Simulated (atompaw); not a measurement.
LDA (PW92) PAW (atompaw) dataset for magnesium, scalar-relativistic all-electron reference.

magnesium (Mg), PAW, made with atompaw 4.2.0.5 (LDA (PW92), scalar-relativistic). Core [He], reference 2s2 2p6 3s1 3p0 (charge +1). Waves: 2s (bound): rc 0.95 bohr; 3s (bound): rc 1.20 bohr; 2p (bound): rc 0.95 bohr; 3p (bound, empty): rc 1.30 bohr; 3d channel at -0.1 Ry: rc 1.35 bohr; 3d channel at 0.3 Ry: rc 1.35 bohr. Local part: troulliermartins scheme with l = 3 at 0 Ry, radius 0.90 bohr. Core correction: smooth core density matched at 1.00 bohr. Augmentation charge: gaussian compensation charge, radius 1.20 bohr; PAW radius 1.35 bohr; waves and projectors: custom rrkj gramschmidtortho.

All-electron outer shells of the reference configuration (LDA (PW92), scalar-relativistic, ld1.x):

```tsv
shell	level (eV)	outermost node (bohr)	outermost maximum (bohr)
2s	-88.41	0.18	0.55
2p	-55.82	–	0.48
3s	-11.52	0.90	2.35
3p	-7.16	0.94	2.90
```

Results:

```
Cutoffs needed                                           : 90 Ry and 160 Ry (the cutoffs (Ry, on a coarse ladder) from which the occupation-weighted sum of valence levels, in a spherical-Bessel basis at the reference potential, stays within 10 and 1 mRy of its value at 400 Ry)
Ghost test                                               : no extra level below or beside the all-electron valence levels (s, p, d, f tested) (spherical-Bessel basis up to 400 Ry, 20 bohr box)
Lowest eigenvalue of the overlap operator                : 0.09 (s channel)
Overlap eigenvalues printed by atompaw (projector basis) : 0.186, 0.407, 7.35, 25.8, 43, 9.82e+03
Share of each valence orbital outside the PAW sphere     : 2s 4 %, 3s 95 %, 2p 6 %, 3p 97 %
```

Generation and tests took about 0.76 s on one core of a shared server CPU.
